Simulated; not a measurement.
Reactions of GeH₇NSi, SMILES `N[SiH2][GeH3]`.

Computed with an electronic-structure code on PBE0-D4/def2-TZVP structures; ΔE is electronic, products minus reactants. CBS: MP2 limit from def2 TZ/QZ plus the TZ coupled-cluster correction, frozen cores. This one scheme is used for every species. Functionals use def2-TZVPP. def2 core potentials past Kr. For Ge, Te outer-core shells are correlated without core-valence functions, which leaves a few kJ/mol of doubt a bond. Scalar relativity is left out up to krypton. One conformer a species, not always the lowest.

```csv
reaction,B2PLYP (kJ/mol),CCSD(T)/CBS(def2) (kJ/mol)
`N[SiH2][GeH3]` + `N[SiH](N)F` → `N[SiH2]N[SiH](N)F` + GeH₄,-62,-63
`N[SiH2][GeH3]` + H₂O → `O[SiH2][GeH3]` + NH₃,-43,-38
`N[SiH2][GeH3]` + `[SiH3]S` → `N[SiH2]S[SiH3]` + GeH₄,-61,-63
`N[SiH2][GeH3]` + `N[SiH](S)Cl` → `N[SiH2]S[SiH](N)Cl` + GeH₄,-63,-67
`N[SiH2][GeH3]` + `BO` → `B[O][GeH3]` + `N[SiH3]`,-15,-7
`N[SiH2][GeH3]` + `OC[TeH]` → `OC[Te][GeH3]` + `N[SiH3]`,-52,-51
`N[SiH2][GeH3]` + `BC` → `B[CH2][GeH3]` + `N[SiH3]`,8,7
`N[SiH2][GeH3]` + `N[Si](O)(Cl)Cl` → `N[SiH2]O[Si](N)(Cl)Cl` + GeH₄,-123,-122
`N[SiH2][GeH3]` + `C1N[SiH2]1` → `[GeH3][SiH]1CN1` + `N[SiH3]`,-7,-7
`N[SiH2][GeH3]` + `CNBF` → `C[N]([GeH3])BF` + `N[SiH3]`,12,11
```

Largest T1 diagnostic: 0.014, for `BO`.

Wall times of runs on species here (3 to 14 atoms): PBE0-D4/def2-TZVPP single point (24 runs), 0.2 to 7 s each on 2 to 4 threads, plus one NVIDIA H100 GPU for 3 of the runs; PBE0-D4/def2-TZVP vibrational analysis (17 runs), 0.8 s to 3.3 min each on 2 to 4 threads. They ran on various AMD EPYC, Arm Neoverse and Intel Xeon processors (where recorded). Some hosts and some GPUs were shared, and the program was a development build.
